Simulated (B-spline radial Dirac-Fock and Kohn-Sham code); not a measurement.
**Compton profile of Rf²⁷⁺**

System: rutherfordium as Rf²⁷⁺ in the configuration [Xe] 4f14 5d9 (predicted ground configuration).

Level of theory: the impulse approximation on relativistic Hartree-Fock (Dirac-Fock) wave functions, averaged over the configuration; a radial atomic solver. pz is in atomic units of momentum; subshell profiles are per electron, for a selection of subshells; open shells are spread over both j values by their weights.

| pz | J total | J 2s1/2 | J 4p1/2 | J 4f7/2 | J 5d5/2 |
| --- | --- | --- | --- | --- | --- |
| 0 | 4.152 | 0.0220 | 0.0580 | 0.0379 | 0.0994 |
| 0.41 | 4.140 | 0.0220 | 0.0580 | 0.0379 | 0.0994 |
| 0.59 | 4.128 | 0.0219 | 0.0580 | 0.0379 | 0.0994 |
| 0.85 | 4.101 | 0.0219 | 0.0580 | 0.0379 | 0.0994 |
| 1.2 | 4.047 | 0.0219 | 0.0579 | 0.0379 | 0.0993 |
| 1.7 | 3.930 | 0.0218 | 0.0577 | 0.0379 | 0.0985 |
| 2.5 | 3.639 | 0.0217 | 0.0568 | 0.0379 | 0.0928 |
| 3.5 | 3.131 | 0.0214 | 0.0542 | 0.0379 | 0.0735 |
| 5 | 2.384 | 0.0209 | 0.0461 | 0.0374 | 0.0336 |
| 7.1 | 1.778 | 0.0198 | 0.0298 | 0.0348 | 0.00835 |
| 10 | 1.244 | 0.0179 | 0.0114 | 0.0266 | 0.00654 |
| 15 | 0.6421 | 0.0140 | 0.00431 | 0.0113 | 0.00165 |
| 21 | 0.3402 | 0.00928 | 0.00343 | 0.00308 | 0.000555 |
| 30 | 0.1573 | 0.00415 | 0.000803 | 0.000414 | 0.000401 |
| 42 | 0.06874 | 0.00122 | 0.000240 | 3.59e-05 | 0.000114 |
| 60 | 0.02630 | 0.000510 | 0.000196 | 1.66e-06 | 1.42e-05 |
| 86 | 0.009972 | 0.000469 | 7.63e-05 | < 1e-6 | 1.06e-06 |

J(0) = 4.152. The 5d5/2 subshell gives the largest part, 13 %.

Mean momentum ⟨p⟩ by subshell (a.u.): 1s1/2 145, 2s1/2 51.2, 2p1/2 65.6, 2p3/2 47.8, 3s1/2 24.6, 3p1/2 29.2, 3p3/2 23.9, 3d3/2 28.7, 3d5/2 27.3, 4s1/2 13.3, 4p1/2 15.0, 4p3/2 12.9, 4d3/2 14.6, 4d5/2 14.0, 4f5/2 15.6, 4f7/2 15.4, 5s1/2 7.34, 5p1/2 7.99, 5p3/2 7.13, 5d3/2 7.68, 5d5/2 7.45.

Values without a named source are computed, but for edge energies of neutral atoms, which are taken from tables.
